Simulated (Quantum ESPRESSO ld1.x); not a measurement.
The numbers below are computed, except where a source is named.
Question: Pa III, configuration [Rn] 5f2 6d1. Code: ld1.x of Quantum ESPRESSO 7.5. Model: scalar-relativistic Kohn-Sham, BLYP, spin-unpolarised, spherical densities, point nucleus. Some entries of the table are withheld. Estimate them.

orbital,occ.,eigenvalue (Ry),<r> (bohr),r(max) (bohr)
1s,2,-8311.02,0.01386,0.008273
2s,2,-1548.19,0.05821,0.04907
2p,6,-1290.32,0.05412,0.04184
3s,2,-390.046,0.1502,0.1388
3p,6,(1),0.1543,0.1414
3d,10,-255.214,0.1403,0.1155
4s,2,-99.3141,0.3258,(2)
4p,6,-75.8820,0.3507,0.3304
4d,10,(3),0.3643,0.3337
4f,14,(4),0.3623,0.2907
5s,2,-22.5893,(5),0.6458
5p,6,-15.4004,0.7680,0.7178
5d,10,-7.77058,0.9069,0.8152
6s,2,-4.29215,1.507,1.382
6p,6,-2.57272,1.851,1.651
5f,2,(6),1.546,1.112
6d,1,-1.02539,2.830,2.359

Answer: 
(1) 3p eigenvalue (Ry): -318.301
(2) 4s r(max) (bohr): 0.3094
(3) 4d eigenvalue (Ry): -52.0082
(4) 4f eigenvalue (Ry): -26.5695
(5) 5s <r> (bohr): 0.6816
(6) 5f eigenvalue (Ry): -1.09533

Run time: the calculation behind this needed 0.82 s (wall time) on one thread of Intel Xeon at 2.6 GHz. The host was shared with other jobs, which can slow a run.
